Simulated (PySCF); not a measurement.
Tl(CH3)3 at several levels of theory

Computed with PySCF 2.14.0 (density fitting, no spin-orbit coupling) at the geometry relaxed with PBE:

```xyz
13
Tl(CH3)3 (singlet)
Tl   -0.0035   -0.0016   -0.0006
C    -1.1089   -0.0087    1.9720
H    -2.2023    0.0003    1.8080
H    -0.8205   -0.9153    2.5394
H    -0.8078    0.8841    2.5545
C    -1.1238    0.0142   -1.9631
H    -2.2160    0.0167   -1.7906
H    -0.8302    0.9164   -2.5349
H    -0.8358   -0.8831   -2.5452
C     2.2594    0.0018    0.0139
H     2.6589   -0.2218   -0.9929
H     2.6029    1.0060    0.3333
H     2.6245   -0.7468    0.7434
```

```json
{"level": "PBE", "basis": "Tl def2-SVP with ECP60, C def2-SVP, H def2-SVP", "state": "singlet", "HOMO (eV)": "-5.57", "gap (eV)": "4.04", "charge on Tl1 (e)": "0.38", "dipole about the centre of mass (D)": "0.03", "largest force component (eV/Å)": "0.01"}
{"level": "PBE", "basis": "Tl def2-TZVP with ECP60, C def2-TZVP, H def2-TZVP", "state": "singlet", "HOMO (eV)": "-5.66", "gap (eV)": "4.03", "charge on Tl1 (e)": "0.80", "dipole about the centre of mass (D)": "0.01", "largest force component (eV/Å)": "0.32"}
{"level": "PBE", "basis": "Tl x2c-SVPall, C x2c-SVPall, H x2c-SVPall", "state": "singlet", "HOMO (eV)": "-5.59", "gap (eV)": "4.06", "charge on Tl1 (e)": "0.55", "dipole about the centre of mass (D)": "0.03", "largest force component (eV/Å)": "0.14"}
```

Charges are Mulliken's, which hang on the basis. The relaxation used the grid (50, 194), these runs (75, 302) or, all-electron (x2c bases, spin-free X2C Hamiltonian), (99, 590).

Problem. Order these levels, in the first row's basis, by the HOMO–LUMO gap they give here, smallest first.
A. TPSS
B. r2SCAN
C. revPBE
D. PBE0

Solution. C (4.08 eV), A (4.20 eV), B (4.52 eV), D (5.84 eV).

Problem. And their other results?

Solution. 
```json
{"level": "r2SCAN", "state": "singlet", "HOMO (eV)": "-5.78", "gap (eV)": "4.52", "charge on Tl1 (e)": "0.46", "dipole about the centre of mass (D)": "0.03", "largest force component (eV/Å)": "0.23"}
{"level": "revPBE", "state": "singlet", "HOMO (eV)": "-5.51", "gap (eV)": "4.08", "charge on Tl1 (e)": "0.40", "dipole about the centre of mass (D)": "0.02", "largest force component (eV/Å)": "0.09"}
{"level": "TPSS", "state": "singlet", "HOMO (eV)": "-5.60", "gap (eV)": "4.20", "charge on Tl1 (e)": "0.42", "dipole about the centre of mass (D)": "0.02", "largest force component (eV/Å)": "0.16"}
{"level": "PBE0", "state": "singlet", "HOMO (eV)": "-6.67", "gap (eV)": "5.84", "charge on Tl1 (e)": "0.48", "dipole about the centre of mass (D)": "0.02", "largest force component (eV/Å)": "0.26"}
```

In the first row's basis the gap widens with exact exchange: 4.0 to 4.5 eV for PBE, revPBE, TPSS, r2SCAN (none); 5.8 eV for PBE0 (a fixed share).

No frequency check is given that shows the relaxed geometry to be a minimum, and it was reached by following one of several unstable modes of a saddle point.

Cost: 7 timed runs behind this (inputs of 13 atoms) needed 8.7 to 62 s of wall time each (median 15 s), on 2 threads of Intel Xeon 6975P-C (Granite Rapids). The hosts were shared with other jobs, which can slow a run.
